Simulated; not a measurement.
Born–Oppenheimer molecular dynamics of BFH6O2Si (11 atoms, charge 0, multiplicity 1). It starts at the highest image of a converged band. Of that band: Neighbouring images differ by up to 1.8 eV, so the band resolves the path poorly. A vibrational analysis at the climbing image gives one clearly imaginary mode, 568i cm⁻¹: a first-order saddle point.

All numbers below come from RHF/6-31G* in the program.

```yaml
ensemble: NVE (velocity Verlet)
time_step: 0.5 fs
steps_asked: 200
starting_velocities_drawn_for: 300 K
seed: 2152
```

Frames 0.5 fs apart, positions in Å, forces in eV/Å.

Velocities at 45 fs (Å/ps):

```
B 6.07 -0.31 5.06
F 1.03 -4.35 2.24
O -3.53 2.32 -3.84
H -12.78 -7.20 5.72
O 3.37 -4.72 0.89
H -16.52 15.12 -13.27
Si -2.27 3.42 -1.28
H 17.32 7.86 12.67
H 5.75 -1.33 0.42
H -2.51 4.34 -20.93
H -9.74 9.33 1.30
```

```xyz
11
Properties=species:S:1:pos:R:3:forces:R:3 time_fs=45 energy_less_start_eV=0.096 T=218
B -0.261 0.532 -0.315 0.32 0.07 -0.04
F 1.641 -0.281 2.453 -0.01 0.00 0.41
O 0.923 -0.161 -0.267 -0.28 -0.13 -0.27
H 0.817 -1.050 -0.594 0.08 0.08 0.07
O -1.394 -0.056 -0.806 -0.16 0.35 -0.15
H -1.440 -0.398 -1.691 0.24 -0.15 0.27
Si -0.280 2.450 0.444 -0.34 0.64 -0.17
H -1.041 2.415 1.718 0.30 0.03 0.06
H 1.109 3.018 0.619 -0.60 -0.30 0.04
H -1.076 3.448 -0.401 0.56 -0.70 0.24
H 1.897 -0.323 1.582 -0.10 0.12 -0.45
11
Properties=species:S:1:pos:R:3:forces:R:3 time_fs=45.5 energy_less_start_eV=0.101 T=214
B -0.258 0.532 -0.313 0.09 0.11 -0.14
F 1.642 -0.283 2.454 -0.03 0.00 0.46
O 0.921 -0.160 -0.269 -0.14 -0.38 -0.28
H 0.811 -1.054 -0.591 0.10 0.26 0.12
O -1.392 -0.059 -0.806 -0.15 0.30 -0.27
H -1.448 -0.391 -1.697 0.28 -0.06 0.45
Si -0.281 2.452 0.444 -0.30 0.67 -0.18
H -1.032 2.419 1.725 0.28 0.04 0.02
H 1.111 3.017 0.620 -0.63 -0.30 0.02
H -1.076 3.449 -0.411 0.58 -0.75 0.31
H 1.892 -0.318 1.582 -0.08 0.11 -0.50
11
Properties=species:S:1:pos:R:3:forces:R:3 time_fs=46 energy_less_start_eV=0.105 T=211
B -0.255 0.532 -0.310 -0.14 0.15 -0.24
F 1.642 -0.285 2.455 -0.02 0.00 0.43
O 0.920 -0.159 -0.271 0.01 -0.58 -0.27
H 0.805 -1.057 -0.588 0.11 0.39 0.15
O -1.390 -0.061 -0.806 -0.13 0.28 -0.34
H -1.455 -0.383 -1.703 0.31 0.00 0.58
Si -0.283 2.454 0.443 -0.26 0.67 -0.18
H -1.022 2.423 1.731 0.25 0.05 -0.01
H 1.111 3.015 0.620 -0.64 -0.29 0.00
H -1.075 3.449 -0.421 0.59 -0.77 0.36
H 1.887 -0.313 1.581 -0.09 0.11 -0.47
11
Properties=species:S:1:pos:R:3:forces:R:3 time_fs=46.5 energy_less_start_eV=0.105 T=210
B -0.252 0.532 -0.308 -0.38 0.20 -0.33
F 1.643 -0.288 2.457 0.01 -0.01 0.32
O 0.918 -0.158 -0.273 0.17 -0.74 -0.24
H 0.799 -1.059 -0.584 0.13 0.46 0.16
O -1.389 -0.063 -0.805 -0.11 0.28 -0.35
H -1.462 -0.376 -1.706 0.34 0.04 0.65
Si -0.284 2.455 0.442 -0.23 0.63 -0.17
H -1.012 2.428 1.738 0.23 0.05 -0.05
H 1.111 3.013 0.620 -0.62 -0.27 -0.01
H -1.073 3.446 -0.429 0.58 -0.76 0.39
H 1.881 -0.308 1.579 -0.11 0.12 -0.37
11
Properties=species:S:1:pos:R:3:forces:R:3 time_fs=47 energy_less_start_eV=0.102 T=213
B -0.249 0.532 -0.305 -0.62 0.26 -0.41
F 1.643 -0.290 2.458 0.05 -0.01 0.15
O 0.916 -0.157 -0.275 0.33 -0.84 -0.19
H 0.793 -1.060 -0.580 0.13 0.48 0.14
O -1.387 -0.065 -0.805 -0.08 0.30 -0.30
H -1.468 -0.369 -1.709 0.36 0.05 0.65
Si -0.285 2.457 0.442 -0.20 0.55 -0.15
H -1.001 2.432 1.744 0.19 0.06 -0.08
H 1.108 3.010 0.620 -0.57 -0.24 -0.03
H -1.069 3.442 -0.437 0.55 -0.74 0.40
H 1.876 -0.302 1.575 -0.15 0.12 -0.21
11
Properties=species:S:1:pos:R:3:forces:R:3 time_fs=47.5 energy_less_start_eV=0.097 T=217
B -0.246 0.532 -0.303 -0.85 0.32 -0.48
F 1.644 -0.292 2.459 0.09 -0.01 -0.04
O 0.914 -0.156 -0.277 0.50 -0.87 -0.12
H 0.788 -1.059 -0.576 0.13 0.42 0.11
O -1.386 -0.067 -0.805 -0.04 0.35 -0.17
H -1.472 -0.361 -1.709 0.36 0.04 0.57
Si -0.286 2.459 0.441 -0.17 0.45 -0.11
H -0.990 2.436 1.750 0.15 0.06 -0.10
H 1.105 3.006 0.621 -0.49 -0.20 -0.04
H -1.065 3.436 -0.444 0.50 -0.68 0.39
H 1.870 -0.296 1.572 -0.19 0.12 -0.02
11
Properties=species:S:1:pos:R:3:forces:R:3 time_fs=48 energy_less_start_eV=0.091 T=222
B -0.243 0.532 -0.301 -1.06 0.38 -0.54
F 1.644 -0.294 2.461 0.13 -0.01 -0.24
O 0.913 -0.156 -0.279 0.67 -0.84 -0.04
H 0.783 -1.058 -0.571 0.12 0.31 0.06
O -1.384 -0.070 -0.804 0.00 0.42 0.03
H -1.476 -0.354 -1.709 0.36 0.00 0.42
Si -0.288 2.461 0.440 -0.14 0.31 -0.06
H -0.978 2.441 1.756 0.11 0.07 -0.12
H 1.100 3.002 0.621 -0.40 -0.15 -0.04
H -1.058 3.429 -0.449 0.43 -0.61 0.36
H 1.863 -0.290 1.568 -0.23 0.11 0.17
11
Properties=species:S:1:pos:R:3:forces:R:3 time_fs=48.5 energy_less_start_eV=0.087 T=226
B -0.241 0.532 -0.299 -1.26 0.44 -0.59
F 1.645 -0.296 2.462 0.17 0.00 -0.41
O 0.911 -0.155 -0.281 0.83 -0.76 0.05
H 0.779 -1.056 -0.567 0.10 0.15 -0.01
O -1.382 -0.072 -0.804 0.05 0.50 0.27
H -1.480 -0.346 -1.707 0.34 -0.06 0.21
Si -0.289 2.463 0.440 -0.11 0.15 0.00
H -0.966 2.446 1.762 0.07 0.07 -0.13
H 1.094 2.997 0.621 -0.28 -0.09 -0.05
H -1.051 3.420 -0.454 0.34 -0.51 0.31
H 1.856 -0.284 1.565 -0.26 0.10 0.34
11
Properties=species:S:1:pos:R:3:forces:R:3 time_fs=49 energy_less_start_eV=0.086 T=226
B -0.239 0.532 -0.297 -1.44 0.50 -0.63
F 1.645 -0.299 2.463 0.18 0.01 -0.53
O 0.910 -0.155 -0.284 0.99 -0.64 0.15
H 0.774 -1.054 -0.562 0.08 -0.04 -0.08
O -1.381 -0.073 -0.804 0.10 0.57 0.53
H -1.482 -0.339 -1.705 0.32 -0.12 -0.02
Si -0.290 2.465 0.439 -0.07 -0.04 0.08
H -0.954 2.450 1.767 0.02 0.07 -0.14
H 1.087 2.993 0.621 -0.15 -0.03 -0.05
H -1.043 3.410 -0.458 0.23 -0.38 0.23
H 1.849 -0.277 1.562 -0.27 0.09 0.45
11
Properties=species:S:1:pos:R:3:forces:R:3 time_fs=49.5 energy_less_start_eV=0.090 T=223
B -0.237 0.532 -0.295 -1.59 0.55 -0.66
F 1.646 -0.301 2.464 0.18 0.02 -0.58
O 0.908 -0.154 -0.286 1.13 -0.51 0.24
H 0.770 -1.051 -0.557 0.06 -0.23 -0.15
O -1.379 -0.075 -0.804 0.15 0.64 0.78
H -1.484 -0.332 -1.703 0.29 -0.17 -0.24
Si -0.291 2.467 0.438 -0.04 -0.24 0.17
H -0.942 2.455 1.772 -0.03 0.08 -0.14
H 1.080 2.988 0.620 0.00 0.03 -0.05
H -1.035 3.399 -0.462 0.11 -0.24 0.14
H 1.840 -0.270 1.561 -0.27 0.08 0.50
11
Properties=species:S:1:pos:R:3:forces:R:3 time_fs=50 energy_less_start_eV=0.097 T=217
B -0.235 0.533 -0.294 -1.70 0.58 -0.69
F 1.646 -0.303 2.465 0.17 0.03 -0.56
O 0.907 -0.154 -0.288 1.24 -0.39 0.32
H 0.766 -1.050 -0.553 0.04 -0.38 -0.20
O -1.377 -0.077 -0.803 0.18 0.69 0.98
H -1.484 -0.325 -1.701 0.27 -0.21 -0.43
Si -0.293 2.469 0.437 0.01 -0.46 0.27
H -0.930 2.461 1.777 -0.08 0.08 -0.14
H 1.074 2.983 0.620 0.15 0.09 -0.05
H -1.026 3.387 -0.465 -0.02 -0.09 0.03
H 1.831 -0.263 1.561 -0.25 0.06 0.47
11
Properties=species:S:1:pos:R:3:forces:R:3 time_fs=50.5 energy_less_start_eV=0.107 T=208
B -0.234 0.534 -0.292 -1.78 0.61 -0.70
F 1.647 -0.305 2.466 0.14 0.03 -0.47
O 0.906 -0.154 -0.290 1.32 -0.32 0.38
H 0.762 -1.049 -0.550 0.03 -0.48 -0.24
O -1.376 -0.079 -0.803 0.18 0.72 1.10
H -1.485 -0.319 -1.701 0.25 -0.23 -0.54
Si -0.294 2.471 0.437 0.06 -0.68 0.37
H -0.918 2.466 1.781 -0.13 0.08 -0.14
H 1.067 2.978 0.620 0.30 0.15 -0.05
H -1.017 3.375 -0.469 -0.15 0.07 -0.09
H 1.822 -0.256 1.562 -0.22 0.06 0.38
```

Of the whole run (100 fs, mean temperature of the second half 242 K): The conserved energy stayed within 0.095 meV per atom of its start (net change 0.051 meV per atom), so the integration is sound. A run of 0.1 ps of so small a system gives no equilibrium averages. The orbitals stay closed-shell, which can raise the energy where a bond breaks towards radicals; this wasn't checked here.

Time of the run: 5.8 min on 1 thread of Arm Neoverse V1, on a shared host, peak memory 0.16 GiB.
